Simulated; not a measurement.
Species: Se XXVIII. Configuration: [He] 2s2 2p2 3p1 (not the ground configuration). All-electron calculation, scalar-relativistic Kohn-Sham, MS2 meta-GGA, spin-polarised, spherical densities, finite nucleus; open shells are filled with parallel spins first; meta-GGA in the generalised Kohn-Sham scheme; Fermi nuclear charge, rms radius 4.14 fm. Program: a radial shooting solver on a logarithmic mesh with Libxc functionals.

Unscreened Slater integrals over Kohn-Sham orbitals (cm^-1). They are taken over the spin-up orbitals.

\begin{tabular}{lr}
integral & value \\ \hline
F0(3p,3p) & 472070 \\
F2(3p,3p) & 237730 \\
F0(3p,2p) & 620910 \\
F2(3p,2p) & 162990 \\
G0(3p,2p) & 63700 \\
G2(3p,2p) & 71211 \\
F0(3p,2s) & 600300 \\
G1(3p,2s) & 51421 \\
F0(3p,1s) & 717160 \\
G1(3p,1s) & 78617 \\
F0(2p,2p) & 1257900 \\
F2(2p,2p) & 602450 \\
F0(2p,2s) & 1145500 \\
G1(2p,2s) & 644760 \\
F0(2p,1s) & 1700200 \\
G1(2p,1s) & 324710 \\
F0(2s,2s) & 1075200 \\
F0(2s,1s) & 1507200 \\
G0(2s,1s) & 150720 \\
F0(1s,1s) & 4701800 \\
\end{tabular}

Derived for the open shells (J is the average intra-shell exchange parameter used in DFT+U). 2p: J = F2/5 = 120500 cm^-1; in LS coupling 1D lies 6 F2/25 = 144600 cm^-1 above 3P. 3p: J = F2/5 = 47550 cm^-1.

Time and hardware: the calculation behind this took 0.05 s on one thread (processor not recorded).
